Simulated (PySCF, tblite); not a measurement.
Parent: `[CH3:1][c:2]1[cH:3][cH:4][c:5]2[n:6][nH:7][n:8][c:9]2[cH:10]1`, C7H7N3.

The geometries are computed with GFN2-xTB (gas phase). One conformer each, not checked by frequencies here.

| coordinate of the parent | value |
| --- | --- |
| C1–C2 | 1.499 Å |
| C2–C3 | 1.418 Å |
| C3–C4 | 1.366 Å |
| C4–C5 | 1.401 Å |
| C5–N6 | 1.342 Å |
| N6–N7 | 1.307 Å |
| N7–N8 | 1.308 Å |
| N8–C9 | 1.342 Å |
| C9–C10 | 1.401 Å |
| C2–C10 | 1.371 Å |
| C5–C9 | 1.432 Å |
| C1–C2–C3 | 118.2° |
| C1–C2–C10 | 121.1° |
| C3–C2–C10 | 120.7° |
| C2–C3–C4 | 122.9° |
| C3–C4–C5 | 117.2° |
| C4–C5–N6 | 132.1° |
| C4–C5–C9 | 120.4° |
| N6–C5–C9 | 107.5° |
| C5–N6–N7 | 103.6° |
| N6–N7–N8 | 117.8° |
| N7–N8–C9 | 103.6° |
| N8–C9–C10 | 131.6° |
| C5–C9–N8 | 107.4° |
| C5–C9–C10 | 120.9° |
| C2–C10–C9 | 117.9° |

Question: How does the shared frame change in `[F:1][c:2]1[cH:3][cH:4][c:5]2[n:6][nH:7][n:8][c:9]2[cH:10]1`, C6H4FN3? Atoms pair as C2 = C2, C3 = C3, C4 = C4, C5 = C5, N6 = N6, N7 = N7, N8 = N8, C9 = C9, C10 = C10 (parent first).

Answer: 
```tsv
parent	relative	value in the relative	change
C2–C3	C2–C3	1.410 Å	-0.008
C3–C4	C3–C4	1.366 Å	0.000
C4–C5	C4–C5	1.402 Å	+0.001
C5–N6	C5–N6	1.342 Å	0.000
N6–N7	N6–N7	1.305 Å	-0.002
N7–N8	N7–N8	1.307 Å	-0.001
N8–C9	N8–C9	1.341 Å	-0.001
C9–C10	C9–C10	1.401 Å	0.000
C2–C10	C2–C10	1.366 Å	-0.005
C5–C9	C5–C9	1.435 Å	+0.003
C3–C2–C10	C3–C2–C10	124.2°	+3.5
C2–C3–C4	C2–C3–C4	120.9°	-2.0
C3–C4–C5	C3–C4–C5	117.3°	+0.1
C4–C5–N6	C4–C5–N6	131.7°	-0.4
C4–C5–C9	C4–C5–C9	121.0°	+0.6
N6–C5–C9	N6–C5–C9	107.4°	-0.1
C5–N6–N7	C5–N6–N7	103.7°	+0.1
N6–N7–N8	N6–N7–N8	117.8°	0.0
N7–N8–C9	N7–N8–C9	103.7°	+0.1
N8–C9–C10	N8–C9–C10	131.5°	-0.1
C5–C9–N8	C5–C9–N8	107.4°	0.0
C5–C9–C10	C5–C9–C10	121.1°	+0.2
C2–C10–C9	C2–C10–C9	115.6°	-2.3
```

Of the parent's bonds, C2–C3 changes most (-0.008 Å). Bonds of the relative outside the shared frame: F1–C2 1.349 Å. Point group Cs → Cs.

Question: How does the shared frame change in `[CH3:1][c:2]1[cH:3][c:4]([SiH3:5])[c:6]2[n:7][nH:8][n:9][c:10]2[cH:11]1`, C7H9N3Si? Atoms pair as C1 = C1, C2 = C2, C3 = C3, C4 = C4, C5 = C6, N6 = N7, N7 = N8, N8 = N9, C9 = C10, C10 = C11 (parent first).

Answer: 
| parent | relative | value in the relative | change |
| --- | --- | --- | --- |
| C1–C2 | C1–C2 | 1.499 Å | 0.000 |
| C2–C3 | C2–C3 | 1.417 Å | -0.001 |
| C3–C4 | C3–C4 | 1.372 Å | +0.006 |
| C4–C5 | C4–C6 | 1.407 Å | +0.006 |
| C5–N6 | C6–N7 | 1.341 Å | -0.001 |
| N6–N7 | N7–N8 | 1.308 Å | +0.001 |
| N7–N8 | N8–N9 | 1.309 Å | +0.001 |
| N8–C9 | N9–C10 | 1.342 Å | 0.000 |
| C9–C10 | C10–C11 | 1.401 Å | 0.000 |
| C2–C10 | C2–C11 | 1.371 Å | 0.000 |
| C5–C9 | C6–C10 | 1.431 Å | -0.001 |
| C1–C2–C3 | C1–C2–C3 | 118.3° | +0.1 |
| C1–C2–C10 | C1–C2–C11 | 121.0° | -0.1 |
| C3–C2–C10 | C3–C2–C11 | 120.7° | 0.0 |
| C2–C3–C4 | C2–C3–C4 | 124.1° | +1.2 |
| C3–C4–C5 | C3–C4–C6 | 115.1° | -2.1 |
| C4–C5–N6 | C4–C6–N7 | 130.6° | -1.5 |
| C4–C5–C9 | C4–C6–C10 | 121.8° | +1.4 |
| N6–C5–C9 | N7–C6–C10 | 107.6° | +0.1 |
| C5–N6–N7 | C6–N7–N8 | 103.7° | +0.1 |
| N6–N7–N8 | N7–N8–N9 | 117.6° | -0.2 |
| N7–N8–C9 | N8–N9–C10 | 103.6° | 0.0 |
| N8–C9–C10 | N9–C10–C11 | 131.8° | +0.2 |
| C5–C9–N8 | C6–C10–N9 | 107.5° | +0.1 |
| C5–C9–C10 | C6–C10–C11 | 120.7° | -0.2 |
| C2–C10–C9 | C2–C11–C10 | 117.6° | -0.3 |

Of the parent's bonds, C3–C4 and C4–C5 change most and about equally (+0.006 Å). Bonds of the relative outside the shared frame: C4–Si5 1.883 Å.

Question: How does the shared frame change in `[Cl:1][c:2]1[cH:3][cH:4][c:5]2[n:6][nH:7][n:8][c:9]2[cH:10]1`, C6H4ClN3? Atoms pair as C2 = C2, C3 = C3, C4 = C4, C5 = C5, N6 = N6, N7 = N7, N8 = N8, C9 = C9, C10 = C10 (parent first).

Answer: 
| parent | relative | value in the relative | change |
| --- | --- | --- | --- |
| C2–C3 | C2–C3 | 1.413 Å | -0.005 |
| C3–C4 | C3–C4 | 1.366 Å | 0.000 |
| C4–C5 | C4–C5 | 1.402 Å | +0.001 |
| C5–N6 | C5–N6 | 1.341 Å | -0.001 |
| N6–N7 | N6–N7 | 1.306 Å | -0.001 |
| N7–N8 | N7–N8 | 1.307 Å | -0.001 |
| N8–C9 | N8–C9 | 1.342 Å | 0.000 |
| C9–C10 | C9–C10 | 1.401 Å | 0.000 |
| C2–C10 | C2–C10 | 1.369 Å | -0.002 |
| C5–C9 | C5–C9 | 1.434 Å | +0.002 |
| C3–C2–C10 | C3–C2–C10 | 123.1° | +2.4 |
| C2–C3–C4 | C2–C3–C4 | 121.4° | -1.5 |
| C3–C4–C5 | C3–C4–C5 | 117.4° | +0.2 |
| C4–C5–N6 | C4–C5–N6 | 131.9° | -0.2 |
| C4–C5–C9 | C4–C5–C9 | 120.7° | +0.3 |
| N6–C5–C9 | N6–C5–C9 | 107.4° | -0.1 |
| C5–N6–N7 | C5–N6–N7 | 103.7° | +0.1 |
| N6–N7–N8 | N6–N7–N8 | 117.8° | 0.0 |
| N7–N8–C9 | N7–N8–C9 | 103.6° | 0.0 |
| N8–C9–C10 | N8–C9–C10 | 131.5° | -0.1 |
| C5–C9–N8 | C5–C9–N8 | 107.4° | 0.0 |
| C5–C9–C10 | C5–C9–C10 | 121.1° | +0.2 |
| C2–C10–C9 | C2–C10–C9 | 116.3° | -1.6 |

Of the parent's bonds, C2–C3 changes most (-0.005 Å). Bonds of the relative outside the shared frame: Cl1–C2 1.729 Å. Point group Cs → Cs.
